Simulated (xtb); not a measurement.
xtb was given this input:
```
$ xtb mol.xyz --gfn 1 --uhf 1 --json

# file mol.xyz
9

C      0.25234755     1.10100966     0.34566517
C      1.13634942     0.07209446    -0.12711581
N      0.47152439    -1.04970563    -0.38610838
C     -0.81040131    -0.79771881    -0.13978725
C     -1.00139363     0.56651360     0.26769222
H      0.53945870     2.10113333     0.60425985
H      2.19032211     0.15448557    -0.31936122
H     -1.55411074    -1.57081668    -0.20160132
H     -1.93775303     1.01174372     0.54073536
```

Q: What does this run give for the dipole moment, total energy, partial charges in atom order?

A: 
```
Item                                                                                                       Result
-----------------------------  ----------------------------------------------------------------------------------
dipole moment                                                                                              2.03 D
total energy                                                                                          -13.7047 Eh
partial charges in atom order  C1 -0.06, C2 0.18, N3 -0.37, C4 0.18, C5 -0.06, H6 0.04, H7 0.03, H8 0.03, H9 0.04
```
